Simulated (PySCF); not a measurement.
## Successive ionisation energies of mendelevium

Calculated with PySCF 2.14, two-component X2C-1e (Gaussian nucleus, no Breit or QED terms), each ion in its own even-tempered basis; GMP2 freezes the deep shells of the larger ions and drops the highest virtual spinors; eV.

| ion | configuration | GHF (spin-free) | GHF (screened spin-orbit) | GMP2 (screened spin-orbit) | NIST | kind |
| --- | --- | --- | --- | --- | --- | --- |
| Md⁶⁷⁺ | [Ar] 3d10 4s2 4p4 | 5001.6 | 4880.8 | 4881.8 | 4890 ± 40 | theoretical |
| Md⁶⁸⁺ | [Ar] 3d10 4s2 4p3 | 5113.5 | 4966.4 | 4967.3 | 4970 ± 50 | theoretical |
| Md⁶⁹⁺ | [Ar] 3d10 4s2 4p2 | 5194.0 | 5567.4 | 5569.0 | 5580 ± 50 | theoretical |
| Md⁷⁰⁺ | [Ar] 3d10 4s2 4p1 | 5279.2 | 5668.9 | 5669.4 | 5680 ± 60 | theoretical |
| Md⁷¹⁺ | [Ar] 3d10 4s2 | 5904.5 | 5901.9 | 5905.0 | 5930 ± 60 | theoretical |
| Md⁷²⁺ | [Ar] 3d10 4s1 | 5997.6 | 5995.0 | 5996.4 | 6030 ± 70 | theoretical |
| Md⁷³⁺ | [Ar] 3d10 | 9559.7 | 9439.2 | 9440.7 | 9430 ± 90 | theoretical |
| Md⁷⁴⁺ | [Ar] 3d9 | 9741.1 | 9623.1 | 9624.6 | 9620 ± 90 | theoretical |
| Md⁷⁵⁺ | [Ar] 3d8 | 9936.5 | 9817.1 | 9818.3 | 9810 ± 100 | theoretical |
| Md⁷⁶⁺ | [Ar] 3d7 | 10133.6 | 10024.0 | 10024.2 | 10020 ± 110 | theoretical |
| Md⁷⁷⁺ | [Ar] 3d6 | 10319.5 | 10221.0 | 10220.8 | 10220 ± 120 | theoretical |
| Md⁷⁸⁺ | [Ar] 3d5 | 10578.0 | 10412.2 | 10412.1 | 10410 ± 120 | theoretical |

Q: Where is the largest relative jump?

A: From Md⁷²⁺ to Md⁷³⁺: 5996.4 to 9440.7 eV, where the electron removed from [Ar] 3d10 comes from a deeper shell or subshell.
